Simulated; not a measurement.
Two structures of C₂H₁₁AsSi, singlet, reached by relaxing down either side of one saddle point (PBE0-D4/def2-TZVP). Energies are electronic, without zero-point energy. Basis: def2-TZVPP and def2-QZVPP; cores frozen in the correlated methods. Filled d shells of the heavier atoms are correlated. The def2 sets are not built for correlating such inner shells, so the correlated values are less sure here. Extrapolation: Hartree–Fock as exp(−7.88 √X), correlation as X^−2.97. First:

Si1  (-0.392, -0.606, -0.217)
H2  (0.728, -0.621, 0.770)
C3  (-1.565, 0.794, 0.184)
C4  (-1.261, -2.264, -0.186)
H5  (0.214, -0.388, -1.562)
H6  (2.926, 1.569, 1.420)
As7  (2.404, 2.074, 0.084)
H8  (-1.042, 1.752, 0.161)
H9  (-2.383, 0.835, -0.539)
H10  (-1.998, 0.666, 1.179)
H11  (-1.690, -2.460, 0.800)
H12  (-2.071, -2.293, -0.918)
H13  (-0.567, -3.076, -0.419)
H14  (3.569, 3.042, -0.074)
H15  (3.128, 0.978, -0.682)
(Å)

Second:

Si1  (-0.105, 0.091, -0.839)
H2  (0.342, -0.384, 3.285)
C3  (-1.385, 1.130, 0.049)
C4  (-0.277, -1.721, -0.398)
H5  (-0.268, 0.258, -2.311)
H6  (0.855, -0.112, 2.814)
As7  (2.045, 0.817, -0.147)
H8  (-1.286, 2.186, -0.212)
H9  (-2.395, 0.809, -0.221)
H10  (-1.277, 1.037, 1.133)
H11  (-0.148, -1.873, 0.677)
H12  (-1.268, -2.091, -0.677)
H13  (0.467, -2.326, -0.919)
H14  (1.956, 2.103, -0.957)
H15  (2.744, 0.076, -1.277)
(Å)

(1) Which bonds change from the first to the second?

(2) Give the saddle point's structure and its height above each. (Judge from chemistry; the value comes from the calculation.)

T1 diagnostic: at most 0.011.

Answers

(1) C₂H₈Si (C[SiH2]C) + AsH₃ → C₂H₉AsSi ([CH3][SiH]([CH3])[AsH2]) + H₂; bonds formed: Si1–As7, H2–H6; bonds broken: Si1–H2, H6–As7.

(2) Computed: 256.3 kJ/mol above the first and 266.3 kJ/mol above the second (CCSD(T) at an estimated basis limit (MP2 extrapolated from triple and quadruple zeta, plus CCSD(T) − MP2 in triple zeta)).
Si1  (-0.223, -0.095, -0.404)
H2  (0.784, -0.140, 1.074)
C3  (-1.594, 1.017, 0.217)
C4  (-0.611, -1.923, -0.196)
H5  (-0.075, 0.081, -1.878)
H6  (1.487, 0.527, 1.439)
As7  (2.016, 1.392, 0.023)
H8  (-1.406, 2.058, -0.047)
H9  (-2.542, 0.715, -0.237)
H10  (-1.700, 0.951, 1.302)
H11  (-0.863, -2.165, 0.838)
H12  (-1.450, -2.203, -0.841)
H13  (0.249, -2.532, -0.486)
H14  (3.182, 2.233, -0.589)
H15  (2.747, 0.082, -0.215)
(Å)

Labels in which every atom is bracketed show which atoms are joined, not bond orders.

For scale, one of the runs: CCSD(T)/def2-TZVPP, 306 basis functions, launched by `dft run in.yaml --threads 8 --pin off --events-out ev --progress --plain --max-ram 19148MiB`. Hardware: 8 CPU threads of an Intel Xeon, shared host. Wall time 4.6 min; peak host memory 10 GiB.
